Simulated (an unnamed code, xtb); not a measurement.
# Two isomers of C3H5Br

Structure I is `C/C=C\Br`, a singlet and structure II is `C=C(C)Br`, a singlet. Both are isolated molecules in the gas phase, relaxed with B3LYP/6-31G*.

Quicker runs give these differences E(II) − E(I): GFN2-xTB −0.025 eV; HF/STO-3G +0.024 eV (at GFN2-xTB geometries); r2SCAN-D4/def2-SVP −0.042 eV (at GFN2-xTB geometries).

Task: Which of the two would you expect CCSD(T)/def2-SVP + ΔMP2/def2-TZVPP electronic energies to favour?

Result: Structure II; the calculation gives E(II) − E(I) = −0.065 eV.

How the difference moves with the method:

| level | geometry | E(II) − E(I) (eV) | departure from the last row (eV) | job, with rough time for the two |
| --- | --- | --- | --- | --- |
| GFN2-xTB | GFN2-xTB | −0.025 | +0.040 | optimisation |
| HF/STO-3G | GFN2-xTB | +0.024 | +0.089 | single point, 2.3 s |
| r2SCAN-D4/def2-SVP | GFN2-xTB | −0.042 | +0.023 | single point, 13 s |
| B3LYP/6-31G* | B3LYP/6-31G* | −0.037 | +0.027 | optimisation, 1.9 min |
| HF/def2-SVP | B3LYP/6-31G* | −0.035 | +0.030 | part of the CCSD(T) run |
| MP2/def2-SVP | B3LYP/6-31G* | −0.071 | −0.006 | part of the CCSD(T) run |
| CCSD(T)/def2-SVP | B3LYP/6-31G* | −0.060 | +0.005 | single point |
| CCSD(T)/def2-SVP + ΔMP2/def2-TZVPP | B3LYP/6-31G* | −0.065 |  | single point, 2.2 min |

As drawn, both hold the same kinds of bond in the same numbers.

HF/STO-3G puts the two in the other order. The largest departure from CCSD(T)/def2-SVP + ΔMP2/def2-TZVPP is that of HF/STO-3G, 0.089 eV. The last row adds to CCSD(T) the change of the MP2 difference between the two basis sets, here −0.005 eV.

With harmonic frequencies from B3LYP/6-31G* (ideal gas, rigid rotor, one conformer each, 400 K, 1 atm): on the last row, ΔE + ΔZPE = −0.067, ΔH = −0.069, ΔG = −0.050 eV.

The correlated steps freeze 12 core orbitals; the filled d shell of Br is correlated, in a basis made for valence electrons. Programs: unnamed code, xtb 6.7.1; the last row on 1 thread of AMD EPYC (Zen 3) on a shared host.

Wall-clock times with 9 atoms in the input: unnamed code (12 runs), 1.1 s to 7.1 min each. They ran on one thread of AMD EPYC (Zen 3). The machines were shared, and the unnamed code was a development build.
